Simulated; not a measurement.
Reactions of `BC(=O)CO`.

Computed with an electronic-structure code on PBE0-D4/def2-TZVP structures; ΔE is electronic, products minus reactants. CCSD(T)/CBS adds triple-zeta CCSD(T) − MP2 to the extrapolated MP2 energy (def2 sets, frozen cores). This one scheme is used for every species. DFT in def2-TZVPP. Each species was taken in one conformer, which may not be the lowest. Close contacts that the SMILES don't draw, and that count in the energies: O···B 1.73 Å in `BC(=O)CO`; O···B 1.75 Å in `BC(C)=O`.

```csv
reaction,PBE0-D4 (kcal/mol),r2SCAN-D4 (kcal/mol)
`BC(=O)CO` + `FC1N[SiH2]1` → `BN1[SiH2]C1F` + `O=CCO`,-29.1,-29.6
`BC(=O)CO` → `OC1(O)BC1`,16.8,17.8
`BC(=O)CO` + `C=CS` → `BSC=C` + `O=CCO`,-24.3,-24.7
`BC(=O)CO` + H₂ → `BC(C)=O` + H₂O,-23.5,-23.4
`BC(=O)CO` → `B1COCO1`,-42.9,-42.0
`BC(=O)CO` + `N=C=O` → `BN=C=O` + `O=CCO`,-24.6,-24.9
`BC(=O)CO` → `CBOC=O`,-56.3,-58.3
`BC(=O)CO` + NH₃ → `NC(=O)CO` + BH₃,-4.1,-4.6
`BC(=O)CO` + `N=CF` → `N=C(F)CO` + `BC=O`,7.9,6.4
```

Give the CCSD(T)/CBS values in the same order. (Best estimate.)

The calculation gave: -30.7, 18.7, -25.2, -24.8, -42.9, -25.4, -57.7, -3.7, 6.4 kcal/mol.

Largest T1 diagnostic: 0.021, for `BC=O`.

Wall times of runs on species here (2 to 10 atoms): PBE0-D4/def2-TZVPP single point (20 runs), 0.05 to 3.9 s each; PBE0-D4/def2-TZVP vibrational analysis (18 runs), 0.15 s to 3.2 min each. They ran on 2 to 4 threads of various AMD EPYC, Arm Neoverse and Intel Xeon processors (where recorded). Some hosts were shared, so the times are rough. The program was a development build.
